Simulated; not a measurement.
One change: `C[Si]C(C)C` becomes `C[CH](C)[Mg][Cl]`.

PBE0-D4/def2-TZVP geometries, multiplicity 1. Each molecule was computed in one conformer, which needn't be the lowest.

```
                                          property  `C[Si]C(C)C`
    zero-point energy (PBE0-D4/def2-TZVP) / kJ/mol         337.5
                 LUMO energy (PBE/def2-TZVPP) / eV         -2.83
               HOMO–LUMO gap (PBE/def2-TZVPP) / eV          1.95
             HOMO–LUMO gap (B3LYP/def2-TZVPP) / eV          3.48
size of the dipole moment (ωB97M-V/def2-TZVPP) / D          1.26
             LUMO energy (ωB97M-V/def2-TZVPP) / eV         -0.03
```

Q: Give the same properties after the change, and the shifts. (Estimate.)

A: Computed: 
```json
{"property": "zero-point energy (PBE0-D4/def2-TZVP) / kJ/mol", "`C[CH](C)[Mg][Cl]`": "245.0", "shift": "-92.5"}
{"property": "LUMO energy (PBE/def2-TZVPP) / eV", "`C[CH](C)[Mg][Cl]`": "-1.79", "shift": "1.04"}
{"property": "HOMO–LUMO gap (PBE/def2-TZVPP) / eV", "`C[CH](C)[Mg][Cl]`": "3.75", "shift": "1.80"}
{"property": "HOMO–LUMO gap (B3LYP/def2-TZVPP) / eV", "`C[CH](C)[Mg][Cl]`": "5.11", "shift": "1.63"}
{"property": "size of the dipole moment (ωB97M-V/def2-TZVPP) / D", "`C[CH](C)[Mg][Cl]`": "2.26", "shift": "1.00"}
{"property": "LUMO energy (ωB97M-V/def2-TZVPP) / eV", "`C[CH](C)[Mg][Cl]`": "0.17", "shift": "0.20"}
```

With PBE0 the HOMO falls by 0.84 eV and the LUMO rises by 0.87 eV, so the gap widens by about 1.71 eV. PBE moves the HOMO by -0.77 eV and ωB97M-V by -0.94 eV. The zero-point energy changes by -92.5 kJ/mol with -9 modes. Dipoles are sizes alone; their direction can turn.

Positive LUMOs are unbound, so they and the gaps depend on the basis.

B3LYP here is the variant with VWN-RPA as its local correlation; programs differ in this.

Wall times of runs on species here (12 to 15 atoms): PBE0-D4/def2-TZVPP single point (2 runs), 2.7 to 4 s each; B97M-V/def2-TZVPP single point (2 runs), 8.5 to 12 s each; wB97M-V/def2-TZVPP single point (2 runs), 12 to 16 s each; PBE0-D4/def2-TZVP relaxation (2 runs), 20 to 41 s each; PBE0-D4/def2-TZVP vibrational analysis (2 runs), 3.1 to 4.3 min each. They ran on 4 threads of Arm Neoverse V1 or Arm Neoverse V2. The hosts were shared with other jobs. The program was a development build.
